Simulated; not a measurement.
Cost and result up the ladder for Ge2C3 (5 atoms). The state is a singlet with charge 0. Geometry: PBE-D4/def2-SVP.

```tsv
atom	x (Å)	y (Å)	z (Å)
Ge1	-1.519	-0.555	0.349
Ge2	1.063	0.340	1.221
C3	-0.283	0.988	-0.175
C4	0.403	-0.931	-0.239
C5	0.336	0.159	-1.157
```

The program on 4 threads of Arm Neoverse V2 on a shared host. Times are rough, and most runs start from the orbitals of an earlier one. No level here is sound enough to serve as a yardstick. Binding counts from free atoms at the same level (Ge triplet, C triplet; other spins of the atoms weren't run), without zero-point energy or a counterpoise term.

Correlated methods freeze 21 core orbitals; core or outer-core shells of Ge are correlated, in sets that lack core-valence functions. Another isomer (singlet) lies 1.99 eV lower at PBE0-D4/def2-TZVP; other spin states weren't run for this one.

Correlated methods converge slowly with the basis.

| level | functions | wall time | binding energy per atom (eV) | remarks |
| --- | --- | --- | --- | --- |
| BLYP-D4/def2-TZVP | 189 | 1.6 s | 4.18 | restricted SCF unstable in HF |
| PBE-D4/def2-TZVP (with forces) | 189 | 1.9 s | 4.47 | restricted SCF unstable in HF |
| PBE0-D4/def2-TZVP | 189 | 3.3 s | 4.19 | restricted SCF unstable in HF |
| r2SCAN-D4/def2-TZVP | 189 | 3.4 s | 4.19 | restricted SCF unstable in HF |
| r2SCANh-D4/def2-TZVP | 189 | 4.3 s | 4.10 | restricted SCF unstable in HF |
| CCSD(T)/def2-TZVPP | 189 | 24 s | 3.98 | large T1 (0.032), restricted SCF unstable |
